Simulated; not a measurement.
# What each rung costs, and what it gives

Saddle point of C2H4ClI, closed shell (C₂H₄ClI (CC(Cl)I) → C₂H₃Cl (C=CCl) + HI; bonds formed: I1–H8; bonds broken: I1–C2, C5–H8), PBE0-D4/def2-TZVP structure:

```
8
angstrom
I -2.3677 -0.8344 1.0473
C 0.0866 -0.0292 -0.8441
Cl 0.6220 -1.4014 -1.6107
H -0.7092 0.4987 -1.3551
C 0.5962 0.3918 0.4015
H 0.5264 1.4676 0.5620
H 1.5289 -0.0665 0.7171
H -0.2831 -0.0265 1.0819
```

Barriers are electronic and count from the start structure reached by relaxing down the imaginary mode.

Basis: as named in each row; cores frozen in the correlated methods. Filled d shells of the heavier atoms are correlated. Core potentials replace the inner electrons of the atoms past krypton. The def2 sets are not built for correlating such inner shells, so the correlated values are less sure here. B3LYP uses VWN-RPA correlation. Extrapolation: Hartree–Fock as exp(−7.88 √X), correlation as X^−2.97.

Times are rough, for one single point on 4 threads of a shared host (Oxide Virtual Turin-like).

The estimate by CCSD(T) at an estimated basis limit (MP2 extrapolated from triple and quadruple zeta, plus CCSD(T) − MP2 in triple zeta) is 54.82 kcal/mol.

```csv
method,basis,time (s),barrier (kcal/mol),method less estimate
SPW92,def2-SVP,under 1,40.67,-14.15
PBE-D4,def2-SVP,1,40.14,-14.68
PBE0-D4,def2-SVP,1,48.07,-6.74
SPW92,def2-TZVPP,2,41.72,-13.10
B3LYP-D4,def2-TZVPP,2,45.31,-9.51
PBE-D4,def2-TZVPP,2,41.18,-13.63
CAM-B3LYP-D4,def2-TZVPP,2,51.54,-3.27
PBE0-D4,def2-TZVPP,2,48.75,-6.06
BHLYP-D4,def2-TZVPP,2,52.94,-1.88
BLYP-D4,def2-TZVPP,3,39.00,-15.82
r2SCAN0-D4,def2-TZVPP,3,49.66,-5.16
B2PLYP,def2-TZVPP,4,49.25,-5.57
PBE-QIDH,def2-TZVPP,4,55.65,0.83
r2SCAN-D4,def2-TZVPP,4,43.77,-11.04
wB97M-V,def2-SVP,5,53.95,-0.86
wB97X-V,def2-TZVPP,5,56.46,1.64
wB97M-V,def2-TZVPP,5,54.17,-0.65
CCSD(T),def2-SVP,6,52.85,-1.96
RPA on PBE,def2-TZVPP,6,50.96,-3.86
B97M-V,def2-TZVPP,6,45.86,-8.96
MP2,def2-QZVPP,16,60.74,5.92
CCSD(T),def2-TZVPP,78,54.67,-0.14
```

All methods are single points on the PBE0-D4 structures.

The T1 diagnostic stays at or below 0.041. The T1 diagnostic is large here, which may signal multireference character or strong orbital relaxation, so CCSD(T) is less sure.
